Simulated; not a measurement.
**MP2, SCS-MP2 and SOS-MP2 from spin components**

System: C5H8O, singlet, at a GFN2-xTB geometry. Level: MP2/def2-SV(P). Sums are taken with unrounded values, so a last digit can differ.

Here is a job for the program.
Input:
```yaml
crystal:
  periodic: [false, false, false]
  atoms:
    - {symbol: C, position_ang: [2.56049110, 0.43981101, 0.69120485]}
    - {symbol: C, position_ang: [1.49478471, 0.08478019, -0.00624450]}
    - {symbol: O, position_ang: [0.31326260, -0.24136156, 0.58842118]}
    - {symbol: C, position_ang: [-0.72057899, -0.59493448, -0.27774752]}
    - {symbol: C, position_ang: [-2.10846840, -0.22379329, 0.13308782]}
    - {symbol: C, position_ang: [-1.46021876, 0.47880431, -1.02399036]}
    - {symbol: H, position_ang: [2.53273818, 0.48693723, 1.76431293]}
    - {symbol: H, position_ang: [3.48080014, 0.68962627, 0.19964183]}
    - {symbol: H, position_ang: [1.50484734, 0.03298836, -1.09044206]}
    - {symbol: H, position_ang: [-0.56060179, -1.54806925, -0.77823922]}
    - {symbol: H, position_ang: [-2.21155905, 0.32423213, 1.05592482]}
    - {symbol: H, position_ang: [-2.90416366, -0.92604912, -0.05936994]}
    - {symbol: H, position_ang: [-1.13929139, 1.49821083, -0.87313877]}
    - {symbol: H, position_ang: [-1.80492845, 0.26500971, -2.02392069]}
basis:
  gaussian:
    orbitals: def2-SV_P_.json
magnetization: {spin_polarized: false}
correlation: {method: mp2}
```
The basis file holds def2-SV(P) in the JSON format of the Basis Set Exchange.

It gave an SCF energy of -268.563014 Eh, a same-spin correlation energy of -0.203308 Eh and an opposite-spin one of -0.599364 Eh.

Work out the MP2, SCS-MP2 (6/5 and 1/3) and SOS-MP2 (1.3 and 0) correlation and total energies.

MP2: -0.599364 + (-0.203308) = -0.802672 Eh, total -269.365686 Eh, as the program printed. SCS-MP2: 1.2 × (-0.599364) + (-0.203308)/3 = -0.787006 Eh, total -269.350020 Eh. SOS-MP2: 1.3 × (-0.599364) = -0.779173 Eh, total -269.342187 Eh. Opposite spins carry 75 % of the MP2 correlation; same-spin pairs are already kept apart by exchange.
